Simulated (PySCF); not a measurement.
C3H9NZn (SMILES C[CH](C)[Zn][NH2]), singlet, geometry from GFN2-xTB (such geometries of metal compounds can be far from the true shape).

Input for PySCF:
```python
from pyscf import gto, scf

mol = gto.Mole()
mol.atom = '''
    Zn   -0.28333124    0.68341168    0.31338694
    C    -0.34128595   -0.87104057   -1.01133662
    C    -0.44395242   -2.16324431   -0.20710278
    C     0.95834577   -0.84652256   -1.80978632
    H    -1.17559711   -0.83789185   -1.71409401
    H    -0.35969390   -3.02680225   -0.87186921
    H     0.35621570   -2.23288811    0.52960750
    H    -1.39878469   -2.23212299    0.31226994
    H     1.01631596    0.03566762   -2.44589208
    H     1.02114901   -1.72878346   -2.45197421
    H     1.82573580   -0.85462978   -1.14989457
    N     0.68493718    1.41147240    1.75360684
    H     0.23538126    1.47577296    2.65847483
    H     1.14601053    2.30386513    1.62587001
'''
mol.basis = 'sto-3g'
mol.verbose = 4
mol.max_memory = 1800
mol.build()

mf = scf.RHF(mol)
mf = mf.density_fit(auxbasis='def2-universal-jkfit')
mf.kernel()
```

**Question.** What does this run give for the number of basis functions, dipole moment, Mulliken (on the basis functions themselves) charges in atom order, nuclear repulsion energy, total energy?

**Answer.** 
```
Quantity                                                                                                                                                                                             Value
------------------------------------------------------------------  --------------------------------------------------------------------------------------------------------------------------------------
number of basis functions                                                                                                                                                                               47
dipole moment                                                                                                                                                                                       0.49 D
Mulliken (on the basis functions themselves) charges in atom order  Zn1 0.66, C2 -0.22, C3 -0.19, C4 -0.19, H5 0.04, H6 0.05, H7 0.04, H8 0.04, H9 0.04, H10 0.05, H11 0.04, N12 -0.62, H13 0.13, H14 0.13
nuclear repulsion energy                                                                                                                                                                       329.8817 Eh
total energy                                                                                                                                                                                 -1928.4534 Eh
```
